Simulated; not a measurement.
Reaction (hydrogenolysis of a Zn–C bond): `CS[CH2][ZnH]` + H₂ → `[ZnH2]` + `CSC`

Computed with an electronic-structure code on PBE0-D4/def2-TZVP structures; ΔE is electronic, products minus reactants. CBS: MP2 limit from def2 TZ/QZ plus the TZ coupled-cluster correction, frozen cores. This one scheme is used for every species. DFT in def2-TZVPP. B3LYP here is the variant with VWN-RPA as its local correlation; programs differ in this. Scalar relativity is left out up to krypton. Each species was taken in one conformer, which may not be the lowest.

`CS[CH2][ZnH]`:

```xyz
10

C     0.364   -0.910    1.228
S     0.051    0.856    1.139
C     0.285    1.135   -0.633
Zn   -1.134    0.190   -1.588
H     1.380   -1.145    0.904
H     0.252   -1.207    2.271
H    -0.349   -1.484    0.628
H     0.155    2.213   -0.775
H     1.312    0.898   -0.921
H    -2.315   -0.546   -2.252
```

H₂:

Cartesian coordinates in Å:
```
H 0.290 0.230 0.046
H -0.290 -0.230 -0.046
```

`[ZnH2]`:

Cartesian coordinates in Å:
```
Zn 0.000 0.000 0.000
H -0.579 1.432 0.031
H 0.579 -1.432 -0.031
```

`CSC`:

Cartesian coordinates in Å:
```
C -1.291 -0.317 0.330
S 0.293 -1.137 0.129
C 1.301 0.278 -0.326
H -1.248 0.437 1.119
H -2.016 -1.080 0.614
H -1.618 0.147 -0.603
H 1.316 1.025 0.471
H 2.317 -0.087 -0.482
H 0.946 0.735 -1.252
```

| level | ΔE (kJ/mol) | difference from CCSD(T)/CBS |
| --- | --- | --- |
| PBE-D4 | -31.3 | 0.3 |
| BLYP-D4 | -33.0 | -1.4 |
| B97M-V | -50.6 | -19.0 |
| PBE0-D4 | -38.7 | -7.1 |
| r2SCAN0-D4 | -39.4 | -7.8 |
| CAM-B3LYP-D4 | -45.5 | -13.9 |
| B2PLYP | -41.5 | -9.9 |
| BLYP | -44.2 | -12.6 |
| B3LYP | -48.6 | -17.0 |
| r2SCAN0 | -41.1 | -9.5 |
| RPA@PBE/def2-TZVPP | -38.3 | -6.7 |
| CCSD/def2-SVP | -45.6 | -14.0 |
| CCSD(T)/def2-SVP | -41.1 | -9.5 |
| HF/def2-QZVPP | -72.6 | -41.0 |
| HF/CBS(def2) | -72.6 | -41.0 |
| CCSD/CBS(def2) | -38.5 | -6.9 |
| CCSD(T)/CBS | -31.6 | 0 |

Largest T1 diagnostic among the species: 0.016.

The D4 term adds +9.1 kJ/mol with B3LYP and +4.9 kJ/mol with PBE0; it sums over pairs of atoms, weighted by their polarisabilities, and B3LYP, whose exchange is more repulsive, gets the larger term. From PBE to PBE0 (25 % exact exchange), in def2-TZVPP and without D4, ΔE moves by −6.7 kJ/mol. Leaving LDA and LC-ωPBE aside and taking each functional with its dispersion term where it has one, the values, not all of them listed here, spread over 21.3 kJ/mol, from B97M-V to revPBE-D4. LDA lies +6.1 kJ/mol from PBE without D4.

Wall-clock times of runs on species here (2 to 10 atoms): CCSD(T)/def2-QZVPP single point, 0.15 s on 2 threads; revPBE-D4/def2-TZVPP single point (4 runs), 0.1 to 1.6 s each on 2 to 4 threads; CAM-B3LYP-D4/def2-TZVPP single point (4 runs), 0.1 to 2.5 s each on 2 to 4 threads; B3LYP-D4/def2-TZVPP single point (4 runs), 0.1 to 4.6 s each on 2 to 4 threads; PBE0-D4/def2-TZVP relaxation (4 runs), 0.15 to 25 s each on 2 to 4 threads; PBE0-D4/def2-TZVP vibrational analysis (4 runs), 0.15 to 92 s each on 2 to 4 threads. The processor was Arm Neoverse V2 (where recorded). Some hosts were shared, and the program was a development build.
